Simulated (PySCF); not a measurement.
**Computed vibrations of [Ce(Cp)]3+**

[Ce(Cp)]3+ (singlet). PySCF 2.14.0, RKS PBE0, Ce lcecp-2-SVP with ECP46, C def2-SVP, H def2-SVP; non-relativistic Hamiltonian with scalar-relativistic core potentials where named; density fitting; no spin-orbit coupling. Central differences of gradients.

```xyz
11

Ce    0.0000    0.0000   -0.7179
C     1.2158    0.0000    1.5418
C     0.3757    1.1563    1.5418
C    -0.9836    0.7147    1.5418
C    -0.9836   -0.7146    1.5418
C     0.3757   -1.1563    1.5418
H     2.3189    0.0000    1.5737
H     0.7166    2.2054    1.5737
H    -1.8760    1.3630    1.5737
H    -1.8760   -1.3630    1.5737
H     0.7166   -2.2054    1.5737
```

Run from Python with OMP_NUM_THREADS=2. Where DIIS fails, smearing, a level shift and second-order steps follow.
It took 63 s on 2 threads of Arm Neoverse V2, with other jobs on the host.

What are the harmonic wavenumbers and infrared intensities?

Modes are labelled in C5v; negative numbers are unstable modes, those under 60 cm⁻¹ near the noise; a finer grid moves soft modes by up to 10 cm⁻¹.
| cm⁻¹ | km/mol | symmetry |
| --- | --- | --- |
| 231 | 4.9 | e1 |
| 231 | 4.9 | e1 |
| 332 | 2.2 | a1 |
| 453 | 0.0 | e2 |
| 453 | 0.0 | e2 |
| 826 | 0.0 | e2 |
| 826 | 0.0 | e2 |
| 899 | 88.1 | a1 |
| 943 | 5.5 | e1 |
| 943 | 5.5 | e1 |
| 966 | 0.0 | e2 |
| 966 | 0.0 | e2 |
| 1031 | 9.8 | e1 |
| 1031 | 9.8 | e1 |
| 1085 | 0.0 | e2 |
| 1085 | 0.0 | e2 |
| 1141 | 20.9 | a1 |
| 1266 | 0.0 | a2 |
| 1415 | 0.0 | e2 |
| 1415 | 0.0 | e2 |
| 1457 | 77.2 | e1 |
| 1457 | 77.2 | e1 |
| 3146 | 0.0 | e2 |
| 3146 | 0.0 | e2 |
| 3151 | 279.7 | e1 |
| 3151 | 279.7 | e1 |
| 3166 | 32.3 | a1 |

Is this a minimum?

Yes. Ideal gas at 298.15 K and 1 bar: S = 310.5 J/(mol K), Cp = 89.4 J/(mol K), H − H(0 K) = 16.4 kJ/mol (rigid rotor, harmonic modes, spin degeneracy alone).
